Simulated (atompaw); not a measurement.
**Pseudopotential generation for Ac: PAW (atompaw), PBEsol, scalar-relativistic.**

atompaw 4.2.0.5 input, output lines left out:

```
Ac 89
GGA-PBESOL scalarrelativistic loggrid 2001 logderivrange -7 5 301
7 7 6 5 0 0
7 0 0
7 1 0
6 2 0
5 3 0
0 0 0
c
c
c
c
c
v
v
c
c
c
c
v
v
c
c
c
v
c
v
3
3.00 2.50 2.45 2.65
n
n
y
1.05
n
y
0.1
n
custom rrkj vanderbiltortho gaussian
4 0 ultrasoft
1.75
2.85
2.60
3.00
3.00
3.00
1.60
1.60
```

All-electron outer shells of the reference configuration (PBEsol, scalar-relativistic, ld1.x):

| shell | level (eV) | outermost node (bohr) | outermost maximum (bohr) |
| --- | --- | --- | --- |
| 5p | -197.03 | 0.43 | 0.75 |
| 5d | -102.02 | 0.45 | 0.86 |
| 6s | -62.27 | 0.83 | 1.45 |
| 6p | -41.29 | 0.95 | 1.73 |
| 5f | -20.99 | 0.47 | 1.24 |
| 6d | -20.88 | 1.16 | 2.37 |
| 7s | -20.26 | 1.85 | 3.28 |
| 7p | -14.94 | 2.25 | 4.00 |

Question: Is a potential produced?

Answer: No. atompaw 4.2.0.5 stopped with "atompaw: The overlap operator has at least one negative eigenvalue!": the overlap operator built from these waves and projectors is not positive definite.

Timing: the atompaw run behind this lasted 7.1 s of wall time on one thread (processor not recorded).
